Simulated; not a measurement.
Values are calculated unless marked as measured or tabulated.
Species: Zr II. Configuration: [Kr] 4d1.5 5s1.5 (fractional occupations, a model configuration).

Level of theory: scalar-relativistic Kohn-Sham, PBE, spin-polarised, spherical densities, finite nucleus; open shells are filled with parallel spins first (spin-orbit coupling, left out, can overturn this in heavy ions); Fermi nuclear charge, rms radius 4.2694 fm (a radial shooting solver on a logarithmic mesh with Libxc functionals).

Energy parts (hartree):
part                       energy
total                 -3598.24317
kinetic                3699.72400
electron-nucleus      -8652.45644
Hartree                1468.17395
exchange-correlation   -113.68468

Orbitals (lengths in bohr, moments of r in powers of bohr; r(max) is where P^2 peaks):
\begin{tabular}{lrrrr}
orbital & occ. & eigenvalue (hartree) & r(max) & <r^2> \\ \hline
1s up & 1 & -655.3468 & 0.02414 & 0.001853 \\
1s down & 1 & -655.3467 & 0.02414 & 0.001853 \\
2s up & 1 & -91.07062 & 0.1370 & 0.03117 \\
2s down & 1 & -91.06586 & 0.1370 & 0.03117 \\
2p up & 3 & -81.24546 & 0.1095 & 0.02455 \\
2p down & 3 & -81.24192 & 0.1095 & 0.02455 \\
3s up & 1 & -15.17993 & 0.4082 & 0.2410 \\
3s down & 1 & -15.17706 & 0.4082 & 0.2410 \\
3p up & 3 & -11.97907 & 0.4023 & 0.2489 \\
3p down & 3 & -11.97591 & 0.4023 & 0.2488 \\
3d up & 5 & -6.72673 & 0.3474 & 0.2478 \\
3d down & 5 & -6.72202 & 0.3475 & 0.2476 \\
4s up & 1 & -2.31656 & 1.079 & 1.666 \\
4s down & 1 & -2.28493 & 1.076 & 1.653 \\
4p up & 3 & -1.50566 & 1.180 & 2.134 \\
4p down & 3 & -1.46878 & 1.175 & 2.113 \\
4d up & 1.5 & -0.42339 & 1.566 & 5.145 \\
5s up & 1 & -0.40054 & 2.941 & 12.44 \\
4d down & 0 & -0.37889 & 1.552 & 5.257 \\
5s down & 0.5 & -0.36399 & 2.971 & 13.06 \\
\end{tabular}

The highest occupied level is 5s down at -9.905 eV. The configuration is held as typed, so some empty levels lie below it. The density falls to 0.001 e/bohr^3 at r = 4.59 bohr.

Cost: the calculation behind this took 0.14 s of wall time on one thread (processor not recorded).
